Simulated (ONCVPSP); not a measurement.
plutonium (Pu) ONCV: all-electron and pseudo phase curves

plutonium (Pu), optimised norm-conserving Vanderbilt (ONCV), made with ONCVPSP 4.0.1 (PBEsol, scalar-relativistic). Core [Xe] 4f14, reference 5d10 5f6 6s2 6p6 7s2. Waves: 6s+7s: rc 2.35 bohr, ncon 4, nbas 8, qcut 6.6 1/bohr, 2 projectors; 6p: rc 2.55 bohr, ncon 3, nbas 8, qcut 4.3 1/bohr, 2 projectors, debl 3.7 Ha; 5d: rc 0.90 bohr, ncon 3, nbas 7, qcut 10.7 1/bohr, 1 projector; 5f: rc 1.60 bohr, ncon 4, nbas 9, qcut 9.1 1/bohr, 2 projectors, debl 0.5 Ha. Local part: polynomial inside 0.90 bohr (lpopt 5, dvloc0 0 Ha). Core correction: none.

The phase is arctan(r·R′/R) of the radial function R(r), unwrapped; energies in Ha, scanned from -5 to 5 Ha. A pole is an energy at which the radial function vanishes at the test radius. The pseudo phase is shifted by a multiple of π to meet the all-electron one at the reference energy, and phase errors are pseudo minus all-electron; the curves can meet again beyond the range given. Levels narrower than the energy grid can be missing from the lists of poles.

```json
{"channel": "s", "radius (bohr)": "2.38", "reference energy (Ha)": "-0.14", "poles, all-electron": "-1.62, 3.23", "poles, pseudo": "-1.62, 3.03, 4.29", "unbroken range about the reference energy with phases within 0.05 rad": "below 3.4", "phase error 1 Ha above the reference energy (rad)": "-0.002"}
{"channel": "p", "radius (bohr)": "2.59", "reference energy (Ha)": "-0.82", "poles, all-electron": "-0.53, 3.55", "poles, pseudo": "-0.53, 3.54", "unbroken range about the reference energy with phases within 0.05 rad": "below 0.8", "phase error 1 Ha above the reference energy (rad)": "-0.006"}
{"channel": "d", "radius (bohr)": "0.91", "reference energy (Ha)": "-3.89", "poles, all-electron": "3.21", "poles, pseudo": "2.60", "unbroken range about the reference energy with phases within 0.05 rad": "the whole range", "phase error 1 Ha above the reference energy (rad)": "-0.001"}
{"channel": "f", "radius (bohr)": "1.62", "reference energy (Ha)": "-0.07", "poles, all-electron": "0.86", "poles, pseudo": "0.86", "unbroken range about the reference energy with phases within 0.05 rad": "below 3.5", "phase error 1 Ha above the reference energy (rad)": "+0.000"}
```

Note: ghosts flagged at negative energy: s at -561.0 eV, p at -178.6 eV; GHOST(+) flagged for s at 107.6 eV. A true bound ghost makes a file unfit for plane-wave use.

Phases in the p channel:

| E (Ha) | all-electron | pseudo |
| --- | --- | --- |
| -4.96 | 1.421 | 1.421 |
| -4.48 | 1.410 | 1.410 |
| -4.00 | 1.397 | 1.396 |
| -3.52 | 1.379 | 1.379 |
| -3.04 | 1.356 | 1.355 |
| -2.56 | 1.321 | 1.320 |
| -2.08 | 1.260 | 1.258 |
| -1.60 | 1.109 | 1.107 |
| -1.12 | 0.002 | -0.005 |
| -0.64 | -1.499 | -1.500 |
| -0.16 | -1.723 | -1.726 |
| 0.32 | -1.913 | -1.922 |
| 0.80 | -2.399 | -2.440 |
| 1.28 | -3.850 | -3.891 |
| 1.76 | -4.391 | -4.398 |
| 2.24 | -4.551 | -4.553 |
| 2.72 | -4.630 | -4.630 |
| 3.20 | -4.682 | -4.682 |
| 3.68 | -4.723 | -4.725 |
| 4.16 | -4.763 | -4.772 |
| 4.64 | -4.809 | -4.848 |

The phases are scanned on a grid, which can step over a narrow ghost, so a range of agreement may be shorter than given.

Time and hardware: the ONCVPSP run behind this took 10 s of wall time on one thread (processor not recorded).
